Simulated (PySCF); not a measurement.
PySCF was given this input:
```python
from pyscf import gto, scf, dft
from pyscf.geomopt import geometric_solver
from pyscf.hessian import thermo

mol = gto.M(
    atom='''
O     1.20672607    0.36644457    0.00642545
C     0.01248163    0.45228741    0.00327029
H    -0.48852236    1.44192608    0.00875885
C    -0.94393043   -0.69704107   -0.00795782
H    -0.41035964   -1.64366932   -0.01303637
H    -1.58588919   -0.63692185    0.86908767
H    -1.58034451   -0.62436951   -0.88808855
''',
    basis='sto-3g',
    verbose=3,
)

def method(m):
    mf = dft.RKS(m)
    mf.xc = 'b3lyp'
    return mf

conv, mol_eq = geometric_solver.kernel(method(mol), maxsteps=100, convergence_set='GAU_TIGHT')
print('optimisation converged:', conv)
print(mol_eq.tostring(format='xyz'))
mf = method(mol_eq)
mf.kernel()
hess = mf.Hessian().kernel()
freq = thermo.harmonic_analysis(mf.mol, hess)
print('frequencies / cm-1', freq['freq_wavenumber'].round(1))
th = thermo.thermo(mf, freq['freq_au'], 298.15, 101325)
thermo.dump_thermo(mf.mol, th)
```

### Question
What does this run give for the dipole moment, HOMO energy, Mulliken (on the basis functions themselves) charges in atom order, total energy at the end of the optimisation?

### Answer

The dipole moment comes out as 1.62 D, the HOMO energy is -4.13 eV and the Mulliken (on the basis functions themselves) charges in atom order comes out as O1 -0.17, C2 0.09, H3 0.06, C4 -0.24, H5 0.09, H6 0.09, H7 0.09. The total energy at the end of the optimisation comes out as -151.8178 Eh.

### Question
Roughly what does it cost on one core?

### Answer
very roughly 24 core-seconds.
